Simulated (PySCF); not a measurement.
# Inner-shell spinors of the heavy atoms in [W{P(CF3)2}(CO)5]-, [C₇F₆O₅PW]-

Numbering as in the mapped SMILES `[O+:1]#[C-:2]->[W@OH15:3](<-[C-:4]#[O+:5])(<-[C-:6]#[O+:7])(<-[C-:8]#[O+:9])(<-[C-:10]#[O+:11])<-[P-:12]([C:13]([F:14])([F:15])[F:16])[C:17]([F:18])([F:19])[F:20]`.

Method: core levels at PBE/pcSseg-1 (x2c-TZVPall-2c with s functions decontracted on W), IEF-PCM dichloromethane, Gaussian nuclear model, structure from GFN2-xTB; PySCF 2.14 with density-fitted X2C routines. The geometry comes from tight binding; its bonds to heavy atoms can be off by up to a tenth of an ångström.

Spinor energies are not binding energies: they lack relaxation and carry the functional's self-interaction error, while the splittings of deep shells compare well with spectra.

List the spinor energies −ε of W3 between 25 eV and 9 keV with their spin–orbit splittings (two-component X2C with spin–orbit coupling (screened-nuclear two-electron part)).

## Answers


```tsv
shell	−ε (eV)	splitting (eV)
3s	2749.4	
3p1/2	2516.6	291.50
3p3/2	2225.1	
3d3/2	1834.0	63.14
3d5/2	1770.8	
4s	564.2	
4p1/2	467.7	67.58
4p3/2	400.1	
4d3/2	241.84	12.51
4d5/2	229.32	
4f5/2	31.01	2.18
4f7/2	28.83	
5s	76.13	
5p1/2	47.77	9.48
5p3/2	38.29
```

Cost: the PySCF run behind this (20 atoms in its input) took 10 min (wall time) on 2 threads of Arm Neoverse V1, with a peak memory of 4 GiB. The host was shared, so the time is rough.
